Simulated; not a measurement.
Relaxation of SiCl2(OH)2 (start shape: seesaw, trans Cl/Cl). Method: B3LYP (VWN5)-D3(BJ)/def2-TZVP, restricted.

Input:
```yaml
crystal:
  periodic: [false, false, false]
  atoms:
    - { symbol: Si, position_ang: [-0.2886, -0.4999, 0.0] }
    - { symbol: Cl, position_ang: [-0.2886, -0.4999, 2.1846] }
    - { symbol: Cl, position_ang: [-0.2886, -0.4999, -2.1846] }
    - { symbol: O, position_ang: [1.5267, -0.4999, 0.0] }
    - { symbol: H, position_ang: [1.9367, -0.4999, 0.8791] }
    - { symbol: O, position_ang: [-1.1963, 1.0722, 0.0] }
    - { symbol: H, position_ang: [-1.4013, 1.4273, -0.8791] }
basis:
  gaussian: { orbitals: def2-TZVP }
hamiltonian:
  xc: b3lyp5
  dispersion: d3bj
magnetization:
  spin_polarized: false
relax:
  f_tol: 0.004
  max_steps: 150
  escape_saddle: false
```

Output:

```
[...]
relax step   9: F+E_penalty+E_count = -37053.05956202 eV  Δ(F+E_penalty+E_count) = -2.765e-3 eV  max|allowed force component| = 1.479e-1 eV/Å  Δτ_max = 0.0483 Å  (31 SCF iters, accepted)
these checks for a lower state are left out or cut short: starts, cluster_reference, orbital_swaps, neighbouring_geometries, increment
integrals: 0.12 GiB planned
1177 factors; their error is unknown
mean field: 0.99 GiB planned
mean field -37052.70401820 eV, -1361.6617574441 hartree, gradient 1.0e-5 eV, S^2 0.000000; 0 other end points of the search recorded, 0 dependent functions left out
the calculation of the forces begins
reference -37052.70426542 eV, -1361.6617665292 hartree; 33, 33 occupied and 152, 152 virtual orbitals, 1177 factors
relax step  10: F+E_penalty+E_count = -37053.06382604 eV  Δ(F+E_penalty+E_count) = -4.264e-3 eV  max|allowed force component| = 7.301e-2 eV/Å  Δτ_max = 0.0284 Å  (31 SCF iters, accepted)
these checks for a lower state are left out or cut short: starts, cluster_reference, orbital_swaps, neighbouring_geometries, increment
integrals: 0.12 GiB planned
1177 factors; their error is unknown
mean field: 0.99 GiB planned
mean field -37052.57060941 eV, -1361.6568547616 hartree, gradient 9.5e-6 eV, S^2 0.000000; 0 other end points of the search recorded, 0 dependent functions left out
the calculation of the forces begins
reference -37052.57085902 eV, -1361.6568639344 hartree; 33, 33 occupied and 152, 152 virtual orbitals, 1177 factors
relax step  11: F+E_penalty+E_count = -37052.93024961 eV  Δ(F+E_penalty+E_count) = +1.336e-1 eV  max|allowed force component| = 1.913e0 eV/Å  Δτ_max = 0.1982 Å  (37 SCF iters, rejected (line search))
these checks for a lower state are left out or cut short: starts, cluster_reference, orbital_swaps, neighbouring_geometries, increment
integrals: 0.12 GiB planned
1177 factors; their error is unknown
mean field: 0.99 GiB planned
mean field evaluation 96: about -37052.7114 eV, gradient 3.5e-1 eV
mean field -37052.71182038 eV, -1361.6620441688 hartree, gradient 8.8e-6 eV, S^2 0.000000; 0 other end points of the search recorded, 0 dependent functions left out
the calculation of the forces begins
reference -37052.71206733 eV, -1361.6620532441 hartree; 33, 33 occupied and 152, 152 virtual orbitals, 1177 factors
relax step  12: F+E_penalty+E_count = -37053.07293255 eV  Δ(F+E_penalty+E_count) = -9.107e-3 eV  max|allowed force component| = 3.061e-1 eV/Å  Δτ_max = 0.0991 Å  (31 SCF iters, accepted)
these checks for a lower state are left out or cut short: starts, cluster_reference, orbital_swaps, neighbouring_geometries, increment
integrals: 0.12 GiB planned
1177 factors; their error is unknown
mean field: 0.99 GiB planned
mean field -37052.72907880 eV, -1361.6626784041 hartree, gradient 2.4e-5 eV, S^2 0.000000; 0 other end points of the search recorded, 0 dependent functions left out
the calculation of the forces begins
reference -37052.72932597 eV, -1361.6626874872 hartree; 33, 33 occupied and 152, 152 virtual orbitals, 1177 factors
relax step  13: F+E_penalty+E_count = -37053.08885056 eV  Δ(F+E_penalty+E_count) = -1.592e-2 eV  max|allowed force component| = 1.311e-1 eV/Å  Δτ_max = 0.1000 Å  (30 SCF iters, accepted)
these checks for a lower state are left out or cut short: starts, cluster_reference, orbital_swaps, neighbouring_geometries, increment
integrals: 0.12 GiB planned
1177 factors; their error is unknown
mean field: 0.99 GiB planned
mean field -37052.73044116 eV, -1361.6627284699 hartree, gradient 9.7e-6 eV, S^2 0.000000; 0 other end points of the search recorded, 0 dependent functions left out
the calculation of the forces begins
reference -37052.73068767 eV, -1361.6627375290 hartree; 33, 33 occupied and 152, 152 virtual orbitals, 1177 factors
relax step  14: F+E_penalty+E_count = -37053.09158146 eV  Δ(F+E_penalty+E_count) = -2.731e-3 eV  max|allowed force component| = 1.872e-1 eV/Å  Δτ_max = 0.1192 Å  (30 SCF iters, accepted)
these checks for a lower state are left out or cut short: starts, cluster_reference, orbital_swaps, neighbouring_geometries, increment
integrals: 0.12 GiB planned
1177 factors; their error is unknown
mean field: 0.99 GiB planned
mean field -37052.73397798 eV, -1361.6628584456 hartree, gradient 1.2e-5 eV, S^2 0.000000; 0 other end points of the search recorded, 0 dependent functions left out
the calculation of the forces begins
reference -37052.73422513 eV, -1361.6628675284 hartree; 33, 33 occupied and 152, 152 virtual orbitals, 1177 factors
relax step  15: F+E_penalty+E_count = -37053.09533148 eV  Δ(F+E_penalty+E_count) = -3.750e-3 eV  max|allowed force component| = 6.913e-2 eV/Å  Δτ_max = 0.0182 Å  (32 SCF iters, accepted)
these checks for a lower state are left out or cut short: starts, cluster_reference, orbital_swaps, neighbouring_geometries, increment
integrals: 0.12 GiB planned
1177 factors; their error is unknown
mean field: 0.99 GiB planned
mean field evaluation 128: about -37052.7347 eV, gradient 1.2e-5 eV
mean field -37052.73467624 eV, -1361.6628841064 hartree, gradient 1.2e-5 eV, S^2 0.000000; 0 other end points of the search recorded, 0 dependent functions left out
the calculation of the forces begins
reference -37052.73492329 eV, -1361.6628931851 hartree; 33, 33 occupied and 152, 152 virtual orbitals, 1177 factors
relax step  16: F+E_penalty+E_count = -37053.09577253 eV  Δ(F+E_penalty+E_count) = -4.411e-4 eV  max|allowed force component| = 1.335e-2 eV/Å  Δτ_max = 0.0081 Å  (33 SCF iters, accepted)
these checks for a lower state are left out or cut short: starts, cluster_reference, orbital_swaps, neighbouring_geometries, increment
integrals: 0.12 GiB planned
1177 factors; their error is unknown
mean field: 0.99 GiB planned
mean field -37052.73474595 eV, -1361.6628866681 hartree, gradient 1.2e-5 eV, S^2 0.000000; 0 other end points of the search recorded, 0 dependent functions left out
the calculation of the forces begins
reference -37052.73499299 eV, -1361.6628957467 hartree; 33, 33 occupied and 152, 152 virtual orbitals, 1177 factors
relax step  17: F+E_penalty+E_count = -37053.09580628 eV  Δ(F+E_penalty+E_count) = -3.375e-5 eV  max|allowed force component| = 1.187e-2 eV/Å  Δτ_max = 0.0047 Å  (32 SCF iters, accepted)
these checks for a lower state are left out or cut short: starts, cluster_reference, orbital_swaps, neighbouring_geometries, increment
integrals: 0.12 GiB planned
1177 factors; their error is unknown
mean field: 0.99 GiB planned
mean field -37052.73475420 eV, -1361.6628869713 hartree, gradient 1.2e-5 eV, S^2 0.000000; 0 other end points of the search recorded, 0 dependent functions left out
the calculation of the forces begins
reference -37052.73500124 eV, -1361.6628960498 hartree; 33, 33 occupied and 152, 152 virtual orbitals, 1177 factors
relax step  18: F+E_penalty+E_count = -37053.09580988 eV  Δ(F+E_penalty+E_count) = -3.600e-6 eV  max|allowed force component| = 1.157e-2 eV/Å  Δτ_max = 0.0013 Å  (34 SCF iters, accepted)
these checks for a lower state are left out or cut short: starts, cluster_reference, orbital_swaps, neighbouring_geometries, increment
integrals: 0.12 GiB planned
1177 factors; their error is unknown
mean field: 0.99 GiB planned
mean field -37052.73476448 eV, -1361.6628873490 hartree, gradient 1.2e-5 eV, S^2 0.000000; 0 other end points of the search recorded, 0 dependent functions left out
the calculation of the forces begins
reference -37052.73501153 eV, -1361.6628964279 hartree; 33, 33 occupied and 152, 152 virtual orbitals, 1177 factors
relax step  19: F+E_penalty+E_count = -37053.09581436 eV  Δ(F+E_penalty+E_count) = -4.480e-6 eV  max|allowed force component| = 4.248e-4 eV/Å  Δτ_max = 0.0015 Å  (34 SCF iters, accepted)
integrals: 0.12 GiB planned
1177 factors; their error is unknown
mean field: 0.99 GiB planned
mean field evaluation 160: about -37052.7348 eV, gradient 3.6e-2 eV
mean field -37052.73476448 eV, -1361.6628873490 hartree, gradient 6.9e-5 eV, S^2 0.000000; 1 other end points of the search recorded, 0 dependent functions left out
the calculation of the forces begins
reference -37052.73501153 eV, -1361.6628964279 hartree; 33, 33 occupied and 152, 152 virtual orbitals, 1177 factors
Total energy: -37053.09606141 eV, -1361.6761647662 hartree
Atom 0 at    -0.054176    -0.093820     0.000021 Å, force     0.000173     0.000242     0.000010 eV/Å
Atom 1 at    -0.848114    -1.049360     1.635264 Å, force     0.000118    -0.000128    -0.000275 eV/Å
Atom 2 at    -0.484715    -1.259171    -1.635220 Å, force    -0.000179     0.000035     0.000260 eV/Å
Atom 3 at     1.539524     0.113902     0.194255 Å, force    -0.000424     0.000200    -0.000069 eV/Å
Atom 4 at     2.049064    -0.584206     0.613581 Å, force     0.000111    -0.000134     0.000162 eV/Å
Atom 5 at    -0.671153     1.390217    -0.194213 Å, force     0.000382    -0.000242     0.000048 eV/Å
Atom 6 at    -1.530430     1.482437    -0.613687 Å, force    -0.000181     0.000026    -0.000137 eV/Å
Dipole moment:    -0.045157    -0.078249    -0.000047 e Å
```

Vibrations at the relaxed geometry, end of the output:

```
the calculation of the forces begins
reference -37052.73498810 eV, -1361.6628955668 hartree; 33, 33 occupied and 152, 152 virtual orbitals, 1177 factors
Total energy: -37053.09606089 eV, -1361.6761647473 hartree
Atom 0 at    -0.054176    -0.093820     0.000021 Å, force     0.000177     0.000249     0.000011 eV/Å
Atom 1 at    -0.848114    -1.049360     1.635264 Å, force     0.000115    -0.000130    -0.000274 eV/Å
Atom 2 at    -0.484715    -1.259170    -1.635220 Å, force    -0.000179     0.000030     0.000259 eV/Å
Atom 3 at     1.539524     0.113902     0.194254 Å, force    -0.000422     0.000198    -0.000069 eV/Å
Atom 4 at     2.049064    -0.584206     0.613582 Å, force     0.000112    -0.000133     0.000161 eV/Å
Atom 5 at    -0.671153     1.390217    -0.194213 Å, force     0.000376    -0.000241     0.000046 eV/Å
Atom 6 at    -1.530430     1.482438    -0.613687 Å, force    -0.000178     0.000027    -0.000134 eV/Å
Dipole moment:    -0.045157    -0.078249    -0.000048 e Å
Vibrations: 107.01 177.64 212.70 244.94 272.62 304.20 320.66 489.39 581.18 794.38 845.77 903.39 1017.80 3875.65 3875.83 cm⁻¹, zero-point energy 0.869325 eV
```

Outcome: the intended bonds are there, in a shape that is tetrahedral; minimum. Bonds are judged by distance (1.2 times the sum of covalent radii, 1.32 for bridging hydrogen, 1.5 where pieces are held stiffly; atoms across a flat four-ring of two O, N, S or halogen bridges, and doubly bridged s-block atoms, are not joined).
